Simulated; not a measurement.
Input for the program:
Input:
```yaml
crystal:
  periodic: [false, false, false]
  atoms:
    - {symbol: Br, position_ang: [1.88985705, -0.40657397, -0.16942869]}
    - {symbol: C, position_ang: [-0.00000000, 0.00000000, 0.00000000]}
    - {symbol: Br, position_ang: [-0.29724605, 1.87434458, -0.40502511]}
    - {symbol: Br, position_ang: [-0.58108731, -0.36980271, 1.81415315]}
    - {symbol: Br, position_ang: [-1.01152370, -1.09796790, -1.23969935]}
basis:
  gaussian:
    orbitals: 6-311G__.json
hamiltonian:
  xc: hf
```
The basis file holds 6-311G** in the JSON format of the Basis Set Exchange.

### Question
What number of basis functions does HF/6-311G** in the program give?

### Answer
194

### Question
What is the computed total energy (HF/6-311G**)?

### Answer
-281020.0903 eV

### Question
Roughly what does it cost on one core?

### Answer
about 13 core-seconds (a rough figure).
